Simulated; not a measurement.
Species: C2H6B, SMILES `C[B-]C` (charge -1, multiplicity 1).

Problem. Give a relaxed geometry from B3LYP-D3(BJ)/def2-TZVPD.

Solution. One answer among several that fit: the end point of this relaxation (other conformers can exist; outside a Z-matrix the atoms follow the SMILES, hydrogens last).
Bond lengths (Å): C1–B2 1.585, C1–H4 1.089, C1–H5 1.109, C1–H6 1.110, B2–C3 1.585, C3–H7 1.111, C3–H8 1.089, C3–H9 1.109. Angles (°): B2–C1–H4 117.0, B2–C1–H5 107.8, B2–C1–H6 109.8, H4–C1–H5 107.4, H4–C1–H6 108.0, H5–C1–H6 106.4, C1–B2–C3 111.1, B2–C3–H7 110.1, B2–C3–H8 117.0, B2–C3–H9 107.5, H7–C3–H8 108.0, H7–C3–H9 106.4, H8–C3–H9 107.4.
